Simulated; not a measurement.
Reactions of C3H9ClO3Zr (`CC(C)[O][Zr]([OH])([OH])[Cl]`).

Isolated molecules relaxed with PBE0-D4/def2-TZVP; ΔE leaves out vibrations. CBS: MP2 limit from def2 TZ/QZ plus the TZ coupled-cluster correction, frozen cores. This one scheme is used for every species. Functionals use def2-TZVPP. Elements past krypton have def2 core potentials. For Br, Cd, Sn, Zr outer-core shells are correlated without core-valence functions, which leaves a few kJ/mol of doubt a bond. Scalar relativity is left out up to krypton. Each species was taken in one conformer, which may not be the lowest.

```
                                                                                                     reaction  ωB97M-V (kcal/mol)  ωB97X-V (kcal/mol)
`CC(C)[O][Zr]([OH])([OH])[Cl]` + `[CH3][Al]([OH])[F]` → `CC(C)[O][Al]([CH3])[F]` + `[OH][Zr]([OH])([OH])[Cl]`                 3.6                 3.7
          `CC(C)[O][Zr]([OH])([OH])[Cl]` + `[OH][AlH][Cl]` → `CC(C)[O][AlH][Cl]` + `[OH][Zr]([OH])([OH])[Cl]`                 3.2                 3.2
  `CC(C)[O][Zr]([OH])([OH])[Cl]` + `CC(C)[O][Cd][NH2]` → `CC(C)[O][Zr]([OH])([OH])[O]C(C)C` + `[NH2][Cd][Cl]`               -19.1               -19.1
            `CC(C)[O][Zr]([OH])([OH])[Cl]` + `[SH][Sn][SH]` → `[OH][Zr]([OH])([SH])[Cl]` + `CC(C)[O][Sn][SH]`                20.1                20.0
                          `CC(C)[O][Zr]([OH])([OH])[Cl]` + `C=CBr` → `[OH][Zr]([OH])([Cl])[Br]` + `C=COC(C)C`                -7.8                -7.6
```

Question: Give the CCSD(T)/CBS values in the same order. (Best estimate.)

Answer: Computed: 5.0, 4.3, -19.4, 19.4, -6.5 kcal/mol.

Largest T1 diagnostic: 0.017, for `[OH][Zr]([OH])([SH])[Cl]`.

Wall times of runs on species here (5 to 27 atoms): PBE0-D4/def2-TZVPP single point (15 runs), 0.9 to 31 s each on 2 to 11 threads, plus one NVIDIA H100 GPU for 6 of the runs; PBE0-D4/def2-TZVP vibrational analysis (9 runs), 18 s to 2.9 min each on 2 to 4 threads, plus one NVIDIA H100 GPU for 3 of the runs. They ran on various AMD EPYC and Arm Neoverse processors (where recorded). Some hosts and some GPUs were shared with other jobs. The program was a development build.
